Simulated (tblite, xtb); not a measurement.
B2F3, charge +1, singlet, geometry from GFN2-xTB (a state made from the parent by changing its charge). Base run: xtb 6.7.1 with GFN1-xTB.

The xtb input:
```
$ xtb mol.xyz --gfn 1 --chrg 1 --json

# file mol.xyz
5

F      2.31494773    -0.25956150     0.00875052
B      1.11718203    -0.12526306     0.00422296
B     -0.65556670     0.07350485    -0.00247805
F     -1.16256958     1.24631215     0.11347385
F     -1.40883111    -0.95799609    -0.12319377
```

Programs used: tblite, xtb; a row that names a program was run with it.

Each row names what was changed in the base input (with any setting that the change needs).

| change | ΔE vs base (kJ/mol) | HOMO-LUMO gap (eV) | G_solv (kcal/mol) | SCF cycles |
|---|---|---|---|---|
| base | 0.00 | 4.61 | - | 10 |
| etemp = 3000 | -0.02 | 4.61 | - | 10 |
| alpb = hexane | -131.5 | 4.66 | -31.47 | 10 |
| acc = 0.1 | 0.00 | 4.61 | - | 10 |
| file = coord | 0.00 | 4.61 | - | 10 |
| etemp = 10000 | ___ | ___ | - | 10 |
| program = tblite; method = gfn1; option = (--alpb, water) | ___ | - | - | - |
| acc = 0.0001 | 0.00 | 4.61 | - | 12 |
| alpb = ether | -173.4 | 4.66 | -41.48 | 10 |

Fill in the missing entries.


- etemp = 10000, ΔE vs base (kJ/mol): -35.8
- etemp = 10000, HOMO-LUMO gap (eV): 4.87
- program = tblite; method = gfn1; option = (--alpb, water), ΔE vs base (kJ/mol): -183.2

ALPB and GBSA are two models with their own fitted parameters for each solvent, which aren't always the measured dielectric constant.
